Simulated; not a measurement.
Isolated molecules relaxed with PBE0-D4/def2-TZVP; ΔE leaves out vibrations. CCSD(T)/CBS adds triple-zeta CCSD(T) − MP2 to the extrapolated MP2 energy (def2 sets, frozen cores). This one scheme is used for every species. Elements past krypton have def2 core potentials. For Te outer-core shells are correlated without core-valence functions, which leaves a few kJ/mol of doubt a bond. Each species was taken in one conformer, which may not be the lowest.

Reaction (substitution at a C–C bond): `CCC=C(C)C` + `OB(O)[TeH]` → `CC[Te]B(O)O` + `C=C(C)C`

`CCC=C(C)C`:

Cartesian coordinates in Å:
```
C 1.076 1.977 -1.277
C 0.393 0.622 -1.432
C -0.551 0.335 -0.312
C -0.488 -0.638 0.598
C -1.531 -0.760 1.665
C 0.582 -1.682 0.658
H 0.339 2.781 -1.201
H 1.722 2.196 -2.131
H 1.687 2.003 -0.371
H 1.149 -0.162 -1.520
H -0.164 0.613 -2.377
H -1.384 1.033 -0.231
H -2.031 -1.733 1.615
H -2.290 0.019 1.579
H -1.081 -0.693 2.662
H 0.149 -2.682 0.544
H 1.074 -1.669 1.637
H 1.349 -1.559 -0.105
```

`OB(O)[TeH]`:

```xyz
7

O    -0.757    1.174   -0.362
B    -0.438   -0.101   -0.040
O    -1.457   -0.992    0.011
Te    1.629   -0.742    0.388
H    -0.013    1.776   -0.388
H    -1.214   -1.889    0.241
H     2.251    0.775    0.150
```

`CC[Te]B(O)O`:

Z-matrix (Å, degrees):
```
C
C 1 1.515
H 1 1.095 2 110.7
H 1 1.091 2 111.0 3 120.0
H 1 1.093 2 112.1 3 -120.5
Te 2 2.159 1 114.2 3 -179.3
H 2 1.091 1 111.4 3 -61.5
H 2 1.092 1 112.7 3 57.9
B 6 2.178 2 95.7 1 -75.4
O 9 1.363 6 124.1 2 -3.2
O 9 1.355 6 116.5 2 177.1
H 10 0.959 9 114.5 6 -0.6
H 11 0.963 9 112.2 6 179.2
```

`C=C(C)C`:

```xyz
12

C     1.048    0.028    1.134
C     0.146    0.004    0.158
C     0.013   -1.158   -0.775
C    -0.801    1.137   -0.079
H     1.134    0.877    1.804
H     1.729   -0.800    1.296
H    -0.996   -1.582   -0.725
H     0.730   -1.947   -0.545
H     0.167   -0.842   -1.812
H    -1.840    0.799    0.006
H    -0.646    1.951    0.630
H    -0.686    1.534   -1.093
```

| species | CCSD(T)/CBS(def2) energy (Eh) |
| --- | --- |
| `CCC=C(C)C` | -235.53505 |
| `OB(O)[TeH]` | -444.79193 |
| `CC[Te]B(O)O` | -523.31928 |
| `C=C(C)C` | -157.01236 |

Q: Work out ΔE.

A: ΔE = (-523.31928) + (-157.01236) − (-235.53505) − (-444.79193) = -0.00466 Eh = -2.9 kcal/mol.

Largest T1 diagnostic among the species: 0.012.

The D4 term adds −0.7 kcal/mol with B3LYP and −0.3 kcal/mol with PBE0; it sums over pairs of atoms, weighted by their polarisabilities, and B3LYP, whose exchange is more repulsive, gets the larger term. In def2-TZVPP, CCSD(T) changes the Hartree–Fock value by −2.0 kcal/mol (the triples alone add −0.5 kcal/mol) and MP2 changes it by −2.9 kcal/mol.

B3LYP here is the variant with VWN-RPA as its local correlation; programs differ in this.

Wall times of runs on species here (7 to 18 atoms): PBE0-D4/def2-TZVPP single point (4 runs), 1.8 to 6.5 s each on 2 to 4 threads, plus one NVIDIA H100 GPU for 2 of the runs; PBE0-D4/def2-TZVP relaxation (4 runs), 21 to 52 s each on 2 to 4 threads, plus one NVIDIA H100 GPU for 2 of the runs; CCSD(T)/def2-TZVPP single point (4 runs), 7 s to 1.8 min each on 2 to 4 threads, plus one NVIDIA H100 GPU for 2 of the runs; PBE0-D4/def2-TZVP vibrational analysis (2 runs), 92 to 95 s each on 2 to 4 threads. They ran on AMD EPYC 7R13 or Arm Neoverse V1 (where recorded). Some hosts and some GPUs were shared, and the program was a development build.
